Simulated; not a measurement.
V VII, 17 electrons, occupied as [Ne] 3s2 3p5 (the NIST ground configuration).

Calculated with a radial shooting solver on a logarithmic mesh with Libxc functionals: non-relativistic Kohn-Sham, PBE, spin-polarised, spherical densities, point nucleus; open shells are filled with parallel spins first.

Energy parts (eV):
total: -25385.449
kinetic: 25367.718
electron-nucleus: -58341.228
Hartree: 8722.196
exchange-correlation: -1134.134

Orbitals (lengths in bohr, moments of r in powers of bohr):
| orbital | occ. | eigenvalue (eV) | <r> | <r^4> |
|---|---|---|---|---|
| 1s up | 1 | -5436.382 | 0.06705 | 0.00009310 |
| 1s down | 1 | -5435.918 | 0.06705 | 0.00009308 |
| 2s up | 1 | -706.2407 | 0.3105 | 0.02266 |
| 2s down | 1 | -705.8758 | 0.3104 | 0.02260 |
| 2p up | 3 | -613.2959 | 0.2746 | 0.01756 |
| 2p down | 3 | -612.7501 | 0.2746 | 0.01752 |
| 3s up | 1 | -167.6351 | 0.8931 | 1.269 |
| 3s down | 1 | -165.7371 | 0.8950 | 1.285 |
| 3p up | 3 | -141.0834 | 0.9171 | 1.516 |
| 3p down | 2 | -139.2403 | 0.9200 | 1.542 |

The highest occupied level is 3p down at -139.24 eV. Virial ratio -V/T = 2.00070.

Timing: the calculation behind this took 0.09 s of wall time on one thread (processor not recorded).
